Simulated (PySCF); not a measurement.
## [Pb(CH3)3]− at several levels of theory

Computed with PySCF 2.14.0 (density fitting, no spin-orbit coupling) at the geometry relaxed with PBE:

```xyz
13
[Pb(CH3)3]− (singlet)
Pb    0.0000    0.0000    0.6976
C     1.9907    0.0000   -0.6487
H     1.7119    0.0000   -1.7251
H     2.6108    0.9009   -0.4440
H     2.6108   -0.9008   -0.4440
C    -0.9954    1.7240   -0.6487
H    -0.8560    1.4825   -1.7251
H    -2.0856    1.8106   -0.4440
H    -0.5253    2.7115   -0.4440
C    -0.9954   -1.7240   -0.6487
H    -0.8559   -1.4826   -1.7251
H    -0.5253   -2.7115   -0.4440
H    -2.0856   -1.8106   -0.4440
```

| level | basis | state | HOMO (eV) | gap (eV) | charge on Pb1 (e) | dipole about the centre of mass (D) | largest force component (eV/Å) |
| --- | --- | --- | --- | --- | --- | --- | --- |
| PBE | Pb def2-SVP with ECP60, C def2-SVP, H def2-SVP | singlet | 0.58 | 4.16 | 0.06 | 1.97 | 0.01 |
| BP86 | the same | singlet | 0.45 | 4.21 | 0.04 | 1.93 | 0.03 |
| M06-L | the same | singlet | 0.43 | 4.66 | 0.27 | 2.46 | 0.25 |
| TPSSh | the same | singlet | 0.13 | 4.99 | 0.12 | 2.10 | 0.20 |
| PBE | Pb def2-TZVP with ECP60, C def2-TZVP, H def2-TZVP | singlet | 0.24 | 3.62 | 0.52 | 2.39 | 0.30 |
| PBE | Pb x2c-SVPall, C x2c-SVPall, H x2c-SVPall | singlet | 0.55 | 4.26 | 0.11 | 2.09 | 0.68 |

Charges are Mulliken's, which hang on the basis. The relaxation used the grid (50, 194), these runs (75, 302) or, all-electron (x2c bases, spin-free X2C Hamiltonian), (99, 590).

(1) What does TPSS with Pb def2-SVP with ECP60, C def2-SVP, H def2-SVP give here?

The highest filled level of some runs lies above zero, as often for anions with such functionals and bases.

Answers

(1) state singlet, HOMO (eV) 0.50, gap (eV) 4.37, charge on Pb1 (e) 0.08, dipole about the centre of mass (D) 2.05, largest force component (eV/Å) 0.11. Time: 9.7 s on 2 threads of Arm Neoverse V2 (shared host), from an already converged density.
